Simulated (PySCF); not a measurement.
Isomers of C6H15PS.

All values: PBE0/pcSseg-1 (PySCF) at GFN2-xTB geometries, gas phase, one conformer each.

(1) Rank by dipole moment, lowest first.
A. `[CH3:1][CH2:2][CH2:3][CH2:4][PH:5][CH2:6][S:7][CH3:8]` with C1–C2–C3–C4 -179°, C2–C3–C4–P5 -179°, C3–C4–P5–C6 -166°, C4–P5–C6–S7 168°, P5–C6–S7–C8 67°
B. `[CH3:1][S:2][CH2:3][P:4]([CH3:5])[CH:6]([CH3:7])[CH3:8]` with C1–S2–C3–P4 -172°, S2–C3–P4–C5 -68°, C3–P4–C6–C7 -73°
C. `[CH3:1][CH:2]([CH3:3])[PH:4](=[S:5])[CH:6]([CH3:7])[CH3:8]` with C1–C2–P4–S5 -56°, C2–P4–C6–C7 69°
D. `[CH3:1][CH2:2][CH2:3][CH2:4][P@H:5](=[S:6])[CH2:7][CH3:8]` with C1–C2–C3–C4 -178°, C2–C3–C4–P5 -62°, C3–C4–P5–S6 -44°, C4–P5–C7–C8 -173°
E. `[CH3:1][CH2:2][C:3]([CH3:4])([CH3:5])[P@@H:6]([CH3:7])=[S:8]` with C1–C2–C3–C4 -61°, C2–C3–P6–C7 44°
F. `[CH3:1][CH2:2][P:3]([CH2:4][CH3:5])[CH2:6][S:7][CH3:8]` with C1–C2–P3–C4 -70°, C2–P3–C4–C5 -47°, C2–P3–C6–S7 165°, P3–C6–S7–C8 64°

(2) Rank by the highest Hirshfeld charge on any atom, lowest value first.
A. `[CH3:1][CH2:2][P:3](=[S:4])([CH2:5][CH3:6])[CH2:7][CH3:8]` with C1–C2–P3–S4 -58°, C2–P3–C5–C6 -176°, C2–P3–C7–C8 55°
B. `[CH3:1][S:2][CH2:3][P:4]([CH3:5])[CH:6]([CH3:7])[CH3:8]` with C1–S2–C3–P4 -172°, S2–C3–P4–C5 -68°, C3–P4–C6–C7 -73°
C. `[CH3:1][S:2][CH2:3][PH:4][C:5]([CH3:6])([CH3:7])[CH3:8]` with C1–S2–C3–P4 155°, S2–C3–P4–C5 73°
D. `[CH3:1][CH2:2][C:3]([CH3:4])([CH3:5])[P@@H:6]([CH3:7])=[S:8]` with C1–C2–C3–C4 -61°, C2–C3–P6–C7 44°

## Answers

(1) F (1.24 D), A (1.84 D), B (2.46 D), D (4.27 D), C (4.55 D), E (4.82 D).

(2) C (+0.110 e), B (+0.150 e), D (+0.328 e), A (+0.356 e).

All values together:

```csv
SMILES,μ (D),HOMO (eV),LUMO (eV),lowest IAO charge (e),highest IAO charge (e),lowest Hirshfeld charge (e),highest Hirshfeld charge (e)
CSCP(C)C(C)C,2.46,-6.32,0.83,-0.611 (C),+0.489 (P),-0.170 (C),+0.150 (P)
CCC(C)(C)[P@@H](C)=S,4.82,-6.37,0.66,-0.652 (C),+0.942 (P),-0.322 (S),+0.328 (P)
CSCPC(C)(C)C,1.21,-6.22,0.53,-0.530 (C),+0.324 (P),-0.129 (C),+0.110 (P)
CCCC[P@H](=S)CC,4.27,-6.52,0.69,-0.615 (S),+0.949 (P),-0.307 (S),+0.328 (P)
CCP(=S)(CC)CC,4.80,-6.22,0.78,-0.648 (S),+1.072 (P),-0.331 (S),+0.356 (P)
CCCCPCSC,1.84,-6.21,0.59,-0.521 (C),+0.328 (P),-0.126 (C),+0.113 (P)
CC[C@H](C)P(C)(C)=S,4.63,-6.27,0.89,-0.651 (C),+1.084 (P),-0.333 (S),+0.360 (P)
CCP(CC)CSC,1.24,-6.13,0.86,-0.528 (C),+0.460 (P),-0.126 (C),+0.147 (P)
CC(C)CP(C)(C)=S,4.49,-6.32,0.89,-0.649 (C),+1.090 (P),-0.325 (S),+0.363 (P)
CC[P@@H](=S)C(C)(C)C,4.50,-6.44,0.66,-0.617 (S),+0.930 (P),-0.303 (S),+0.326 (P)
CC(C)[PH](=S)C(C)C,4.55,-6.43,0.69,-0.618 (S),+0.928 (P),-0.305 (S),+0.325 (P)
```

Conformers: `[CH3:1][S:2][CH2:3][P:4]([CH3:5])[CH:6]([CH3:7])[CH3:8]` with C1–S2–C3–P4 -172°, S2–C3–P4–C5 -68°, C3–P4–C6–C7 -73°; `[CH3:1][CH2:2][C:3]([CH3:4])([CH3:5])[P@@H:6]([CH3:7])=[S:8]` with C1–C2–C3–C4 -61°, C2–C3–P6–C7 44°; `[CH3:1][S:2][CH2:3][PH:4][C:5]([CH3:6])([CH3:7])[CH3:8]` with C1–S2–C3–P4 155°, S2–C3–P4–C5 73°; `[CH3:1][CH2:2][CH2:3][CH2:4][P@H:5](=[S:6])[CH2:7][CH3:8]` with C1–C2–C3–C4 -178°, C2–C3–C4–P5 -62°, C3–C4–P5–S6 -44°, C4–P5–C7–C8 -173°; `[CH3:1][CH2:2][P:3](=[S:4])([CH2:5][CH3:6])[CH2:7][CH3:8]` with C1–C2–P3–S4 -58°, C2–P3–C5–C6 -176°, C2–P3–C7–C8 55°; `[CH3:1][CH2:2][CH2:3][CH2:4][PH:5][CH2:6][S:7][CH3:8]` with C1–C2–C3–C4 -179°, C2–C3–C4–P5 -179°, C3–C4–P5–C6 -166°, C4–P5–C6–S7 168°, P5–C6–S7–C8 67°; `[CH3:1][CH2:2][C@H:3]([CH3:4])[P:5]([CH3:6])([CH3:7])=[S:8]` with C1–C2–C3–C4 -67°, C2–C3–P5–C6 -174°; `[CH3:1][CH2:2][P:3]([CH2:4][CH3:5])[CH2:6][S:7][CH3:8]` with C1–C2–P3–C4 -70°, C2–P3–C4–C5 -47°, C2–P3–C6–S7 165°, P3–C6–S7–C8 64°; `[CH3:1][CH:2]([CH3:3])[CH2:4][P:5]([CH3:6])([CH3:7])=[S:8]` with C1–C2–C4–P5 -65°, C2–C4–P5–C6 -155°; `[CH3:1][CH2:2][P@@H:3](=[S:4])[C:5]([CH3:6])([CH3:7])[CH3:8]` with C1–C2–P3–S4 55°; `[CH3:1][CH:2]([CH3:3])[PH:4](=[S:5])[CH:6]([CH3:7])[CH3:8]` with C1–C2–P4–S5 -56°, C2–P4–C6–C7 69°.

Run times: 11 timed runs behind this (PBE0/pcSseg-1 NMR shielding; inputs of 23 atoms) needed 41 s to 2.3 min of wall time each (median 51 s), on one thread of various Arm Neoverse and Intel Xeon processors (where recorded). Some hosts were shared with other jobs.
